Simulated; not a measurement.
The numbers below are computed, except where a source is named.
Effect of the nuclear size on neutral copernicium, [Rn] 5f14 6d10 7s2. Code: a radial shooting solver on a logarithmic mesh with Libxc functionals. Model: Dirac Kohn-Sham, exchange-only LDA, spin-unpolarised, spherical densities, finite nucleus; Fermi nuclear charge, rms radius 6.07 fm. The rms radius is varied about that value; shifts are against it.

rms radius (fm),total energy shift (eV),density at nucleus (e/bohr^3),1s1/2 shift (meV),2s1/2 shift (meV),6s1/2 shift (meV),6p1/2 shift (meV),7s1/2 shift (meV),6d5/2 shift (meV),7p1/2 (empty) shift (meV)
5.343,-608,3.92e+07,-217000,-46200,-230,-30.1,-22.4,9.10,1.02
5.5859,-406,3.762e+07,-145000,-30800,-154,-20.1,-14.9,6.08,0.679
6.0716,0,3.482e+07,0.000,0.000,0.000,0.000,0.000,0.000,0.000
6.2902,184,3.369e+07,65400,13900,69.4,9.14,6.74,-2.75,-0.306
7.547,1250,2.844e+07,445000,94500,471,62.5,45.6,-18.7,-2.06

Slopes of the eigenvalues against <r^2> in GHz/fm^2, as finite differences over the two radii next to the reference (eigenvalue slopes, not the field-shift constants of lines): 1s1/2 6070000, 2s1/2 1290000, 6s1/2 6450, 6p1/2 846, 7s1/2 626, 6d5/2 -255, 7p1/2 (empty) -28.5.

Time and hardware: 5 timed runs behind this needed 0.36 to 0.47 s of wall time each (median 0.41 s), on one thread (processor not recorded).
